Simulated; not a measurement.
Cost against result

Saddle point of CH₆OSSi, closed shell (CH₆OSSi ([CH3][SiH]([OH])[SH]) → CH₄SSi ([CH3][SiH][S]) + H₂O (still joined by a long Si–O bond); bonds formed: O2–H4; bonds broken: S3–H4; bonds weakened to dative contacts: Si1–O2), PBE0-D4/def2-TZVP structure:

```
10
angstrom
Si -0.6828 0.1667 -0.2631
O 0.6416 1.1014 -1.1024
S -0.9906 -0.8827 -1.9790
H 0.3140 0.3530 -1.9224
H -1.6353 1.2236 0.1565
C 0.0946 -0.6007 1.2402
H 1.5458 0.9494 -0.7987
H 0.9059 -1.2786 0.9658
H -0.6605 -1.1897 1.7683
H 0.4673 0.1576 1.9347
```

Barriers are electronic and count from the start structure reached by relaxing down the imaginary mode.

Program: an electronic-structure code. Basis: as named in each row. Cores are frozen in the correlated methods. B3LYP uses VWN-RPA correlation. Extrapolation: Hartree–Fock as exp(−7.88 √X), correlation as X^−2.97.

Times are rough, for one single point on 4 threads of a shared host (Intel Xeon).

The estimate by CCSD(T) at an estimated basis limit (MP2 extrapolated from triple and quadruple zeta, plus CCSD(T) − MP2 in triple zeta) is 38.57 kcal/mol.

```json
{"method": "HF", "basis": "STO-3G", "time (s)": "under 1", "barrier (kcal/mol)": "65.06", "method less estimate": "26.49"}
{"method": "PBE-D4", "basis": "STO-3G", "time (s)": "under 1", "barrier (kcal/mol)": "30.90", "method less estimate": "-7.67"}
{"method": "SPW92", "basis": "def2-SVP", "time (s)": "under 1", "barrier (kcal/mol)": "24.92", "method less estimate": "-13.64"}
{"method": "PBE-D4", "basis": "def2-SVP", "time (s)": "under 1", "barrier (kcal/mol)": "29.39", "method less estimate": "-9.18"}
{"method": "PBE0-D4", "basis": "def2-SVP", "time (s)": "under 1", "barrier (kcal/mol)": "33.02", "method less estimate": "-5.55"}
{"method": "B3LYP-D4", "basis": "6-31G", "time (s)": "under 1", "barrier (kcal/mol)": "30.36", "method less estimate": "-8.21"}
{"method": "SPW92", "basis": "def2-TZVPP", "time (s)": "1", "barrier (kcal/mol)": "28.28", "method less estimate": "-10.29"}
{"method": "PBE-D4", "basis": "def2-TZVPP", "time (s)": "2", "barrier (kcal/mol)": "32.37", "method less estimate": "-6.20"}
{"method": "BLYP-D4", "basis": "def2-TZVPP", "time (s)": "2", "barrier (kcal/mol)": "36.08", "method less estimate": "-2.49"}
{"method": "B3LYP-D4", "basis": "def2-TZVPP", "time (s)": "2", "barrier (kcal/mol)": "38.43", "method less estimate": "-0.14"}
{"method": "wB97M-V", "basis": "def2-SVP", "time (s)": "2", "barrier (kcal/mol)": "34.93", "method less estimate": "-3.64"}
{"method": "BHLYP-D4", "basis": "def2-TZVPP", "time (s)": "2", "barrier (kcal/mol)": "42.43", "method less estimate": "3.86"}
{"method": "CCSD(T)", "basis": "def2-SVP", "time (s)": "3", "barrier (kcal/mol)": "38.89", "method less estimate": "0.32"}
{"method": "CAM-B3LYP-D4", "basis": "def2-TZVPP", "time (s)": "3", "barrier (kcal/mol)": "39.55", "method less estimate": "0.98"}
{"method": "r2SCAN0-D4", "basis": "def2-TZVPP", "time (s)": "3", "barrier (kcal/mol)": "37.46", "method less estimate": "-1.11"}
{"method": "PBE0-D4", "basis": "def2-TZVPP", "time (s)": "4", "barrier (kcal/mol)": "35.70", "method less estimate": "-2.87"}
{"method": "r2SCAN-D4", "basis": "def2-TZVPP", "time (s)": "4", "barrier (kcal/mol)": "35.43", "method less estimate": "-3.14"}
{"method": "RPA on PBE", "basis": "def2-TZVPP", "time (s)": "4", "barrier (kcal/mol)": "39.59", "method less estimate": "1.03"}
{"method": "PBE-QIDH", "basis": "def2-TZVPP", "time (s)": "4", "barrier (kcal/mol)": "37.74", "method less estimate": "-0.83"}
{"method": "B2PLYP", "basis": "def2-TZVPP", "time (s)": "5", "barrier (kcal/mol)": "38.55", "method less estimate": "-0.02"}
{"method": "wB97X-V", "basis": "def2-TZVPP", "time (s)": "6", "barrier (kcal/mol)": "39.36", "method less estimate": "0.80"}
{"method": "wB97M-V", "basis": "def2-TZVPP", "time (s)": "6", "barrier (kcal/mol)": "37.96", "method less estimate": "-0.61"}
{"method": "B97M-V", "basis": "def2-TZVPP", "time (s)": "7", "barrier (kcal/mol)": "37.61", "method less estimate": "-0.96"}
{"method": "MP2", "basis": "def2-QZVPP", "time (s)": "17", "barrier (kcal/mol)": "36.88", "method less estimate": "-1.69"}
{"method": "CCSD(T)", "basis": "def2-TZVPP", "time (s)": "55", "barrier (kcal/mol)": "39.31", "method less estimate": "0.74"}
```

All methods are single points on the PBE0-D4 structures.

No T1 diagnostic of these runs exceeds 0.013.

Labels in which every atom is bracketed show which atoms are joined, not bond orders.
